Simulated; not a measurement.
All-electron atom: neutral roentgenium in [Hg] 5f14 6p5.5 6d10 7s1 7d0.5 (fractional occupations, a model configuration). All-electron calculation, Dirac Kohn-Sham, RPBE, spin-unpolarised, spherical densities, point nucleus; open shells fill j = l - 1/2 first. Program: a radial shooting solver on a logarithmic mesh with Libxc functionals.

Normalised radial functions P(r) = r R(r) (large component), r in bohr:

r            6d5/2    7d3/2
0.0007831   0.0000   0.0000
0.00136     0.0000   0.0000
0.002343    0.0001   0.0000
0.00407     0.0007   0.0001
0.007068    0.0029   0.0002
0.01227     0.0119   0.0008
0.02132     0.0424   0.0025
0.03673     0.1158   0.0060
0.06379     0.1981   0.0092
0.1108      0.0639   0.0015
0.1924     -0.2607  -0.0124
0.3341      0.0828   0.0063
0.5803      0.3301   0.0129
0.9998     -0.5277  -0.0274
1.736      -0.7832  -0.0239
3.016      -0.3473   0.0311
5.237      -0.0625   0.1151
9.096      -0.0029   0.2218
15.67      0.0000   0.2747
27.22      0.0000   0.0766
47.27      0.0000   0.0022

6d5/2: eigenvalue -9.261 eV, 3 radial nodes at r = 0.123, 0.312, 0.738 bohr, <r> = 1.86 bohr, 90 % of the charge inside 2.86 bohr. 7d3/2: eigenvalue -0.458 eV, 4 radial nodes at r = 0.117, 0.299, 0.700, 2.30 bohr, <r> = 14.7 bohr, 90 % of the charge inside 21.5 bohr.

Cost: the run behind this needed 0.39 s of wall time on one thread (processor not recorded).
